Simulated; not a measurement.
Problem. Valence configurations of the mendelevium ion Md+ (all share [Rn]). Method: scalar-relativistic Kohn-Sham, BLYP, spin-polarised, spherical densities, finite nucleus; open shells are filled with parallel spins first (spin-orbit coupling, left out, can overturn this in heavy ions); Fermi nuclear charge, rms radius 5.89 fm (estimated from 0.836 A^(1/3) + 0.57 fm); computed with a radial shooting solver on a logarithmic mesh with Libxc functionals. Order these by energy: 5f10 7s2 7p2; 5f14; 5f10 6d1 7s2 7p1; 5f13 7p1; 5f13 6d0.5 7p0.5; 5f13 7s1; 5f13 6d1; 5f12 7s2; 5f12 6d1 7s1; 5f12 7s1 7p1.

Solution. From the lowest, in eV above it: 5f14 0.000; 5f13 7s1 0.160; 5f13 6d1 3.831; 5f13 6d0.5 7p0.5 4.286; 5f12 7s2 4.586; 5f13 7p1 4.881; 5f12 6d1 7s1 7.057; 5f12 7s1 7p1 9.493; 5f10 6d1 7s2 7p1 34.329; 5f10 7s2 7p2 40.728. NIST lists [Rn] 5f13 7s1 as the ground configuration; this level of theory puts 5f14 lower, by 0.160 eV. The energies are those of spherical high-spin densities, not of single terms.

Time and hardware: 10 timed runs behind this took 0.36 to 0.4 s of wall time each (median 0.38 s), on one thread (processor not recorded).
